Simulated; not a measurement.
Lr I, configuration [Rn] 5f14 7s2 7p1. All-electron calculation, Dirac Kohn-Sham, Slater X-alpha with alpha = 0.667, spin-unpolarised, spherical densities, finite nucleus; open shells fill j = l - 1/2 first; Fermi nuclear charge, rms radius 5.95 fm (estimated from 0.836 A^(1/3) + 0.57 fm). Program: a radial shooting solver on a logarithmic mesh with Libxc functionals.

Normalised radial functions P(r) = r R(r) (large component), r in bohr:

```
   r/bohr * 6p1/2 (the largest magnitude, 0.969, reaches the edge; | marks zero)
0.0008151                             |*
 0.001141                             |*
 0.001596                             |*
 0.002251                             |*
  0.00315                             | *
 0.004409                             | *
 0.006219                             |  *
 0.008702                             |   *
  0.01218                             |    *
  0.01718                             |     *
  0.02404                             |    *
  0.03363                             |  *
  0.04744                           * |
  0.06639                      *      |
   0.0929                      *      |
    0.131                             |*
   0.1834                             |         *
   0.2566                             |     *
    0.362                   *         |
   0.5065               *             |
   0.7145                             |      *
   0.9998                             |                          *
    1.399                             |                         *
    1.973                             |            *
    2.762                             |   *
    3.864                             |*
    5.451                             *
    7.628                             *
    10.67                             *
    15.06                             *
    21.07                             *
```

6p1/2: eigenvalue -45.150 eV, 4 radial nodes at r = 0.0426, 0.128, 0.294, 0.648 bohr, <r> = 1.30 bohr, 90 % of the charge inside 1.88 bohr.

The run behind this took 0.29 s (wall time) on one thread (processor not recorded).
